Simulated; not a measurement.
Compare A (`[OH][GeH2][C]1=CN1`) with its isomer B (`N=C1[CH2][GeH2][O]1`).

Computed with an electronic-structure code on PBE0-D4/def2-TZVP structures; ΔE is electronic, products minus reactants. CCSD(T)/CBS adds triple-zeta CCSD(T) − MP2 to the extrapolated MP2 energy (def2 sets, frozen cores). DFT in def2-TZVPP. B3LYP here is the variant with VWN-RPA as its local correlation; programs differ in this. For Ge outer-core shells are correlated without core-valence functions, which leaves a few kJ/mol of doubt a bond. Scalar relativity is left out up to krypton. One conformer a species, not always the lowest.

Question: Which isomer does CCSD(T)/CBS put lower? Give the gap. (An estimate is asked.)

Answer: Computed: B, by 246.7 kJ/mol.

Question: Give E(B) − E(A) in kJ/mol with MP2/def2-TZVPP, B3LYP, ωB97M-V, PBE-D4, CCSD/def2-TZVPP, PBE0-D4, r2SCAN-D4. (An estimate is asked.)

Answer: the program gave: MP2/def2-TZVPP -247.3, B3LYP -255.0, ωB97M-V -258.2, PBE-D4 -261.2, CCSD/def2-TZVPP -250.6, PBE0-D4 -265.1, r2SCAN-D4 -266.3. None reverses the order clearly.

Largest T1 diagnostic: 0.014.

From PBE to PBE0 (25 % exact exchange), in def2-TZVPP and without D4, E(B) − E(A) moves by −4.3 kJ/mol. In def2-TZVPP, CCSD(T) changes the Hartree–Fock value by +10.4 kJ/mol (the triples alone add +0.8 kJ/mol) and MP2 changes it by +12.9 kJ/mol.

Wall-clock times of runs on species here (10 atoms): PBE-D4/def2-TZVPP single point (2 runs), 2.5 to 2.8 s each; r2SCAN-D4/def2-TZVPP single point (2 runs), 5 to 5.5 s each; wB97M-V/def2-TZVPP single point (2 runs), 12 to 13 s each; CCSD(T)/def2-TZVPP single point (2 runs), 3.5 to 3.6 min each. They ran on 4 threads of Arm Neoverse V1. The hosts were shared, and the program was a development build.
